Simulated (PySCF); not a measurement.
Caution: the highest occupied level lies above zero, so its electron is not bound at this level of theory and the value depends on the diffuse functions in the basis. This triplet is an excited state; the anion's ground state is a singlet.

H₂AlO₂, SMILES `[OH][Al-][OH]` (charge -1, multiplicity 3)

Level of theory: PBE0-D3(BJ)/def2-TZVPD in PySCF 2.14.0.

- highest occupied spin orbital: 1.74 eV
- total energy: -393.9389 Ha
- cost: roughly 50 core-seconds

```xyz
5

O     -1.5446    -0.3205     0.3719
Al     0.0950    -0.6536     0.9452
O      1.4883    -0.2146    -0.0517
H     -1.8428     0.5308     0.6929
H      1.8042     0.6580     0.1839
```
Charge -1, spin multiplicity 3.
